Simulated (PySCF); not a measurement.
How methods differ on the ionisation energy of U⁵⁶⁺

U⁵⁶⁺ [Kr] → U⁵⁷⁺ [Ar] 3d10 4s2 4p5 [4p1/2^2 4p3/2^3, M_J = 3/2], as a difference of total energies. Computed with PySCF 2.14 in an even-tempered Gaussian basis (16 s from 9.2 bohr⁻², ratio 2.8; 14 p from 12 bohr⁻², ratio 2.8; 9 d from 21 bohr⁻², ratio 2.8; 4 f from 54 bohr⁻², ratio 3), with the two-component X2C-1e Hamiltonian. Correlated levels: [Ne] frozen; the 82 highest virtual spinors dropped. "Screened" scales the spin-orbit matrix elements by Boettger's factors to mimic the two-electron term; Breit and QED terms are absent.

| method | ionisation energy (eV) |
| --- | --- |
| GHF (screened spin-orbit) | 3593.4 |
| GMP2 (screened spin-orbit) | 3594.8 |

Breit and QED terms and the two-electron picture change are absent.

For comparison: 3602 ± 5 eV (theoretical estimate listed by NIST; NIST Atomic Spectra Database, ionization energies).
